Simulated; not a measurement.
A nucleus of charge 103.6 with 101 electrons, configuration [Rn] 5f14 7s1.

All-electron calculation, non-relativistic Kohn-Sham, BLYP, spin-polarised, spherical densities, point nucleus; open shells are filled with parallel spins first (spin-orbit coupling, left out, can overturn this in heavy ions); relativity is left out, which matters for an element this heavy. Program: a radial shooting solver on a logarithmic mesh with Libxc functionals.

Energy parts (eV):
part                       energy
total                  -925970.06
kinetic                 925833.86
electron-nucleus      -2195179.49
Hartree                 357803.92
exchange-correlation    -14428.34

Orbitals (lengths in bohr, moments of r in powers of bohr; r(max) is where P^2 peaks):
| orbital | occ. | eigenvalue (eV) | r(max) |
|---|---|---|---|
| 1s up | 1 | -128582.9 | 0.009688 |
| 1s down | 1 | -128582.9 | 0.009688 |
| 2s up | 1 | -22858.63 | 0.05224 |
| 2s down | 1 | -22858.62 | 0.05224 |
| 2p up | 3 | -22206.41 | 0.04037 |
| 2p down | 3 | -22206.40 | 0.04037 |
| 3s up | 1 | -5999.781 | 0.1402 |
| 3s down | 1 | -5999.775 | 0.1402 |
| 3p up | 3 | -5671.881 | 0.1310 |
| 3p down | 3 | -5671.876 | 0.1310 |
| 3d up | 5 | -5058.732 | 0.1015 |
| 3d down | 5 | -5058.727 | 0.1015 |
| 4s up | 1 | -1620.773 | 0.3010 |
| 4s down | 1 | -1620.763 | 0.3010 |
| 4p up | 3 | -1462.888 | 0.2967 |
| 4p down | 3 | -1462.879 | 0.2967 |
| 4d up | 5 | -1166.660 | 0.2828 |
| 4d down | 5 | -1166.650 | 0.2828 |
| 4f up | 7 | -751.0038 | 0.2344 |
| 4f down | 7 | -750.9953 | 0.2344 |
| 5s up | 1 | -376.1504 | 0.6000 |
| 5s down | 1 | -376.1331 | 0.6000 |
| 5p up | 3 | -310.3342 | 0.6125 |
| 5p down | 3 | -310.3158 | 0.6125 |
| 5d up | 5 | -192.5398 | 0.6417 |
| 5d down | 5 | -192.5171 | 0.6417 |
| 6s up | 1 | -69.9328 | 1.278 |
| 6s down | 1 | -69.8511 | 1.279 |
| 6p up | 3 | -51.2504 | 1.389 |
| 6p down | 3 | -51.1410 | 1.388 |
| 5f up | 7 | -49.9408 | 0.7235 |
| 5f down | 7 | -49.9005 | 0.7234 |
| 7s up | 1 | -20.6106 | 3.037 |
| 7s down | 0 | -19.9746 | 3.015 |

The highest occupied level is 7s up at -20.611 eV. Spin moment in Bohr magnetons: 1. Virial ratio -V/T = 2.00015.

The run behind this needed 0.27 s of wall time on one thread (processor not recorded).
